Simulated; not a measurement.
Pa63+, configuration [Ar] 3d10.

Calculated with a radial shooting solver on a logarithmic mesh with Libxc functionals: scalar-relativistic Kohn-Sham, PBEsol, spin-polarised, spherical densities, finite nucleus; Fermi nuclear charge, rms radius 5.6995 fm.

Energy parts (eV):
total: -644715.07
kinetic: 767240.69
electron-nucleus: -1500909.54
Hartree: 97221.27
exchange-correlation: -8267.50

Orbitals (lengths in bohr, moments of r in powers of bohr; <r^-3> diverges for s and p1/2; r(max) is where P^2 peaks; r(90%) holds 90 % of the orbital's charge):
[
 {"orbital": "1s", "occ.": "2", "eigenvalue (eV)": "-116857.1", "<r^-3>": "-", "r(max)": "0.008292", "r(90%)": "0.0257"},
 {"orbital": "2s", "occ.": "2", "eigenvalue (eV)": "-24928.72", "<r^-3>": "-", "r(max)": "0.04908", "r(90%)": "0.0907"},
 {"orbital": "2p", "occ.": "6", "eigenvalue (eV)": "-21460.12", "<r^-3>": "45620", "r(max)": "0.04176", "r(90%)": "0.0882"},
 {"orbital": "3s", "occ.": "2", "eigenvalue (eV)": "-8979.592", "<r^-3>": "-", "r(max)": "0.1375", "r(90%)": "0.216"},
 {"orbital": "3p", "occ.": "6", "eigenvalue (eV)": "-8000.293", "<r^-3>": "11610", "r(max)": "0.1393", "r(90%)": "0.224"},
 {"orbital": "3d", "occ.": "10", "eigenvalue (eV)": "-7179.089", "<r^-3>": "1316", "r(max)": "0.1131", "r(90%)": "0.208"},
 {"orbital": "4s", "occ.": "0", "eigenvalue (eV)": "-4512.287", "<r^-3>": "-", "r(max)": "0.2866", "r(90%)": "0.407"},
 {"orbital": "4p", "occ.": "0", "eigenvalue (eV)": "-4137.554", "<r^-3>": "4264", "r(max)": "0.2986", "r(90%)": "0.425"}
]

The highest occupied level is 3d at -7179.1 eV. Summed over all electrons, <r^2> = 0.4491 bohr^2, which gives a Langevin (diamagnetic) susceptibility term of -0.356 x 10^-6 cm^3/mol. The density falls to 0.001 e/bohr^3 at r = 0.52 bohr. The electron density at the nucleus is 6.238e+06 e/bohr^3 (large components only). For comparison, the ionisation energy in NIST's Atomic Spectra Database is 7181 eV (theoretical). In exact Kohn-Sham theory the highest level is minus the ionisation energy, but local and semilocal functionals leave it too shallow, through self-interaction and a potential that decays too fast; potentials with the right tail come closer.

Beside tabulated values, note that scalar-relativistic runs lack spin-orbit coupling.

The calculation behind this needed 0.14 s of wall time on one thread (processor not recorded).
